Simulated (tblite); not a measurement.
Species: C₇H₄ClFO (charge -1 and doublet state).
SMILES: `[O-][C]1C=CC=CC(F)=C1Cl`

Computed values, GFN2-xTB/tblite, gas phase, harmonic and unscaled. Against measured fundamentals such values can be off by several per cent, at times by over 20. Open shells enter through the occupations alone, without spin polarisation, and single modes of such species can be off by tens of per cent.

Harmonic wavenumbers (cm⁻¹): 56.8, 105.0, 201.1, 209.6, 245.5, 259.1, 361.4, 386.6, 442.9, 513.7, 515.0, 544.3, 610.7, 613.7, 698.7, 748.9, 781.8, 807.1, 897.4, 914.4, 931.3, 990.4, 1054.5, 1155.4, 1231.4, 1275.5, 1356.9, 1387.7, 1485.6, 1514.6, 1555.6, 1594.4, 2966.8, 3017.7, 3037.4, 3053.5.

A = 1599, B = 1153, C = 669.8 MHz; mass 157.993 u (most abundant isotopes); point group Cs, symmetry number 1; spin multiplicity 2.

Zero-point energy?

Half the sum of the wavenumbers: 18761 cm⁻¹ = 53.64 kcal/mol.

Entropy at 298.15 K, 1 bar (ideal gas, RRHO, classical rotation)?

Translation 41.11, rotation 29.94, vibration 22.88, spin (R ln 2) 1.38: S = 95.3 cal/(mol K).

And Cp and H(298.15 K) − H(0)?

Cp = 35.20 cal/(mol K), of which vibrations give 27.25 (their classical limit is 36 R = 71.5); H(298.15 K) − H(0) = 6.23 kcal/mol without the zero-point energy, 3.86 from vibrations.

What must be added to the electronic energy to get the Gibbs energy at 298.15 K and 1 bar?

ZPE + [H(298.15 K) − H(0)] − T·S = 53.64 + 6.23 − 28.42 = 31.45 kcal/mol.

Blend soft modes into free rotors: weight 1/[1 + (100 cm⁻¹/ν̃)⁴] for the oscillator and the rest for a rotor with moment μB/(μ + B), μ = h/(8π²ν), B = 10⁻⁴⁴ kg m². What vibrational entropy results?

21.62 cal/(mol K) in place of 22.88, which changes −T·S at 298.15 K by +0.38 kcal/mol.

Hindered rotation and anharmonicity are outside this model.

The GFN2-xTB harmonic vibrations run behind this (14 atoms in its input) needed 0.54 s (wall time) on one thread of Arm Neoverse V1. The host was shared with other jobs.
